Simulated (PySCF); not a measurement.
Computed with TPSSh-D3(BJ)/def2-TZVP // BP86-D3(BJ)/def2-SVP (PySCF). Gas-phase values, no solvent. One relaxed conformer stands for a flexible species; it need not be the lowest. 

Reference species: [W(OH)5(CH3)] (neutral, multiplicity 1).

```
Quantity                                                         Value
------------------------------------------------------------  --------
LUMO                                                          -2.85 eV
coordination number                                                  6
mean distance from the central atom to its bonded neighbours   1.981 Å
charge on the central atom (Mulliken)                           1.44 e
```

Changed species: [W(OH)6] (0 of 6 OH replaced by CH3; the reference has 1 of 6 OH replaced by CH3).

### Question
Give the shifts of the LUMO, coordination number, mean distance from the central atom to its bonded neighbours and charge on the central atom (Mulliken).

### Answer
the LUMO falls by 0.33 eV, to -3.18 eV; the coordination number hardly moves; the mean distance from the central atom to its bonded neighbours decreases by 0.041 Å, to 1.940 Å; the charge on the central atom (Mulliken) increases by 0.05 e, to 1.49 e.
